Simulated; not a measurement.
A set of 12 reactions (redistribution), with CCSD(T)/CBS values in kJ/mol:

```json
{"reaction": "`CB(F)[SiH2]F` + `CC[SiH](O)O` → `CB(C)[SiH2]F` + `O[SiH](O)CF`", "ΔE": "201.2"}
{"reaction": "`[OH][Al]([OH])[OH]` + `C=C([SiH3])NC` → `C[NH][Al]([OH])[OH]` + `C=C(O)[SiH3]`", "ΔE": "85.6"}
{"reaction": "`[GeH3][SeH]` + `C[N]([SiH3])[GeH3]` → `[GeH3][Se][GeH3]` + `CN[SiH3]`", "ΔE": "-53.3"}
{"reaction": "`C=C[Si](N)(N)Cl` + `F[SiH2][SiH2]F` → `N[Si](N)(F)Cl` + `C=C[SiH2][SiH2]F`", "ΔE": "-32.1"}
{"reaction": "`[NH2][Ga]([NH2])[SH]` + `[NH2][Ge][NH2]` → `[NH2][Ga]([NH2])[NH2]` + `[NH2][Ge][SH]`", "ΔE": "13.2"}
{"reaction": "`CO[SiH](F)S` + `B[Se][SiH2][SiH3]` → `CO[SiH]([SiH3])S` + `B[Se][SiH2]F`", "ΔE": "20.9"}
{"reaction": "`FBB(F)F` + `BCC1CO1` → `FB(F)C1CO1` + `BCBF`", "ΔE": "-93.3"}
{"reaction": "`O[Si](O)(F)O[SiH3]` + `C[Si](C)(P)Cl` → `O[Si](F)(Cl)O[SiH3]` + `C[Si](C)(O)P`", "ΔE": "33.0"}
{"reaction": "`[OH][SnH2][O][SiH3]` + `CC[AsH]C` → `C[AsH]C[SiH3]` + `C[O][SnH2][OH]`", "ΔE": "165.5"}
{"reaction": "`[NH2][GaH][OH]` + `C[SiH](Cl)[SiH2][AlH2]` → `[NH2][GaH][AlH2]` + `C[SiH](Cl)[SiH2]O`", "ΔE": "-1.1"}
{"reaction": "`CB(Cl)OC(C)=O` + `O=C=N[SiH2]Cl` → `CB(Cl)N=C=O` + `CC(=O)O[SiH2]Cl`", "ΔE": "0.5"}
{"reaction": "`[GeH3][C]#[C][GeH3]` + `[F][InH][Cl]` → `[Cl][InH][GeH3]` + `FC#[C][GeH3]`", "ΔE": "161.5"}
```

Gas-phase electronic energies from the program, PBE0-D4/def2-TZVP geometries. CBS: MP2 limit from def2 TZ/QZ plus the TZ coupled-cluster correction, frozen cores. This one scheme is used for every species. Functionals use def2-TZVPP. B3LYP here is the variant with VWN-RPA as its local correlation; programs differ in this. Elements past krypton have def2 core potentials. For As, Ga, Ge, In, Se, Sn outer-core shells are correlated without core-valence functions, which leaves a few kJ/mol of doubt a bond. Scalar relativity is left out up to krypton. Each species was taken in one conformer, which may not be the lowest. Close contacts that the SMILES don't draw, and that count in the energies: Al···Cl 2.52 Å in `C[SiH](Cl)[SiH2][AlH2]`.

Give the mean, mean absolute and largest difference (level minus CCSD(T)/CBS, kJ/mol) for: r2SCAN-D4, PBE0-D4, ωB97M-V, B2PLYP, r2SCAN, PBE0, B3LYP, HF/def2-TZVPP, SCS-MP2/def2-TZVPP, CCSD/def2-TZVPP, HF/def2-QZVPP, MP2/def2-QZVPP, SCS-MP2/def2-QZVPP, CCSD/CBS(def2). (Estimate.)

The calculation gave: 
```tsv
level	mean	mean absolute	largest
r2SCAN-D4	-3.7	4.9	-16.1
PBE0-D4	-4.7	5.8	-29.5
ωB97M-V	-2.5	3.3	-14.6
B2PLYP	-1.8	2.0	-8.1
r2SCAN	-4.0	5.0	-16.4
PBE0	-5.6	6.1	-30.1
B3LYP	-5.4	5.5	-19.5
HF/def2-TZVPP	-0.9	6.6	-32.5
SCS-MP2/def2-TZVPP	2.2	2.7	6.7
CCSD/def2-TZVPP	0.4	2.2	-4.3
HF/def2-QZVPP	-0.6	6.9	-32.9
MP2/def2-QZVPP	2.5	3.8	8.0
SCS-MP2/def2-QZVPP	2.1	2.9	9.6
CCSD/CBS(def2)	-0.3	1.4	-6.3
```

The largest T1 diagnostic in the set is 0.015, for `[F][InH][Cl]` (customary mark 0.02).

CCSD(T)/CBS is a level of theory with its own doubt, and the functionals carry their triple-zeta basis error, so these figures describe this set and don't rank the functionals.

Wall-clock times of runs on species here (4 to 14 atoms): PBE0-D4/def2-TZVPP single point (48 runs), 1 to 20 s each on 2 to 4 threads, plus one NVIDIA H100 GPU for 3 of the runs; B97M-V/def2-TZVPP single point (34 runs), 2.5 to 26 s each on 2 to 4 threads; wB97M-V/def2-TZVPP single point (48 runs), 2.6 to 39 s each on 2 to 4 threads, plus one NVIDIA H100 GPU for 3 of the runs; MP2/def2-QZVPP single point (45 runs), 2.7 to 96 s each on 2 to 4 threads, plus one NVIDIA H100 GPU for 4 of the runs; PBE0-D4/def2-TZVP relaxation (48 runs), 4.7 s to 4.1 min each on 2 to 4 threads, plus one NVIDIA H100 GPU for 4 of the runs; PBE0-D4/def2-TZVP vibrational analysis (34 runs), 14 s to 10 min each on 2 to 4 threads. They ran on various AMD EPYC, Arm Neoverse and Intel Xeon processors (where recorded). Some hosts and some GPUs were shared, so the times are rough. The program was a development build.
